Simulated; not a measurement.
Reaction (substitution at a C–O bond): `C[CH]([GaH2])O[SiH2][GeH3]` + NH₃ → `C[CH](N)[GaH2]` + `O[SiH2][GeH3]`

Program: an electronic-structure code. Geometries: PBE0-D4/def2-TZVP. ΔE: electronic, gas phase. CCSD(T)/CBS is the MP2 limit (def2-TZVPP, def2-QZVPP) plus CCSD(T) − MP2 in def2-TZVPP, frozen cores. This one scheme is used for every species. Functionals use def2-TZVPP. HSE06 is defined as in plane-wave codes. For Ga, Ge outer-core shells are correlated without core-valence functions, which leaves a few kJ/mol of doubt a bond. Scalar relativity is left out up to krypton. Each species was taken in one conformer, which may not be the lowest. Close contacts that the SMILES don't draw, and that count in the energies: O···Ga 2.40 Å in `C[CH]([GaH2])O[SiH2][GeH3]`; Ga···N 2.54 Å in `C[CH](N)[GaH2]`.

`C[CH]([GaH2])O[SiH2][GeH3]`:

Cartesian coordinates in Å:
```
C 1.642 -0.002 1.019
C 0.194 0.409 1.014
Ga -0.897 0.330 2.669
O -0.667 -0.644 0.489
Si -0.667 -1.188 -1.075
Ge -0.408 0.622 -2.609
H 1.798 -0.904 1.615
H 2.251 0.798 1.451
H 2.021 -0.192 0.008
H 0.046 1.312 0.411
H -0.495 -0.737 3.749
H -2.224 1.160 2.753
H 0.423 -2.177 -1.307
H -1.970 -1.871 -1.270
H -1.453 1.724 -2.365
H -0.582 0.103 -4.047
H 0.990 1.257 -2.504
```

NH₃:

Z-matrix (Å, degrees):
```
N
H 1 1.013
H 1 1.013 2 107.1
H 1 1.013 2 107.1 3 -114.5
```

`C[CH](N)[GaH2]`:

Cartesian coordinates in Å:
```
C 1.447 -0.155 -0.511
C 0.027 -0.531 -0.167
N -0.186 -0.426 1.290
Ga -1.442 0.715 -0.603
H 1.628 -0.279 -1.581
H 2.164 -0.777 0.037
H 1.656 0.891 -0.265
H -0.172 -1.566 -0.446
H -1.056 -0.809 1.633
H -0.013 0.493 1.678
H -2.926 0.191 -0.609
H -1.127 2.252 -0.456
```

`O[SiH2][GeH3]`:

```xyz
9

O    -0.785    0.279   -1.765
Si   -0.878   -0.244   -0.200
Ge    1.237    0.185    0.790
H    -1.563    0.177   -2.315
H    -1.956    0.468    0.545
H    -1.196   -1.700   -0.135
H     1.222   -0.281    2.257
H     1.564    1.687    0.766
H     2.355   -0.572    0.057
```

Problem. Is it downhill or uphill in electronic energy at CCSD(T)/CBS, and by how much? (Estimate.)

Solution. Computed: Nearly level: ΔE = -0.5 kcal/mol.

Problem. What do these levels give: LDA (SPW92), revPBE-D4, r2SCANh-D4, HSE06-D4, ωB97X-V, PBE-QIDH, r2SCAN, LC-ωPBE, HF/def2-TZVPP, HF/def2-QZVPP, MP2/CBS(def2), CCSD/CBS(def2)? (Best estimate.)

Solution. The calculation gave: LDA (SPW92) -4.4, revPBE-D4 -1.2, r2SCANh-D4 -1.2, HSE06-D4 -1.3, ωB97X-V 0.4, PBE-QIDH -1.5, r2SCAN -2.1, LC-ωPBE -1.6, HF/def2-TZVPP 0.6, HF/def2-QZVPP 0.6, MP2/CBS(def2) -1.1, CCSD/CBS(def2) -0.5 kcal/mol.

Largest T1 diagnostic among the species: 0.014.

Leaving LDA and LC-ωPBE aside and taking each functional with its dispersion term where it has one, the values, not all of them listed here, spread over 3.7 kcal/mol, from PBE-D4 to BHLYP-D4. From PBE to PBE0 (25 % exact exchange), in def2-TZVPP and without D4, ΔE moves by +0.9 kcal/mol.

Wall times of runs on species here (4 to 17 atoms): revPBE-D4/def2-TZVPP single point (4 runs), 0.56 to 9 s each on 2 threads, plus one NVIDIA H100 GPU for one of the runs; LC-wPBE/def2-TZVPP single point (3 runs), 0.75 to 10 s each on 2 threads, plus one NVIDIA H100 GPU for one of the runs; PBE0-D4/def2-TZVPP single point (4 runs), 0.46 to 7 s each on 2 threads, plus one NVIDIA H100 GPU for one of the runs; wB97X-V/def2-TZVPP single point (4 runs), 1.9 to 14 s each on 2 threads, plus one NVIDIA H100 GPU for one of the runs; CCSD(T)/def2-TZVPP single point (4 runs), 1.6 s to 2 min each on 2 threads, plus one NVIDIA H100 GPU for 2 of the runs; PBE0-D4/def2-TZVP vibrational analysis (3 runs), 7.5 s to 3.3 min each on 2 threads, plus one NVIDIA H100 GPU for one of the runs. The processor was AMD EPYC 7R13 (where recorded). Some hosts and some GPUs were shared, so the times are rough. The program was a development build.
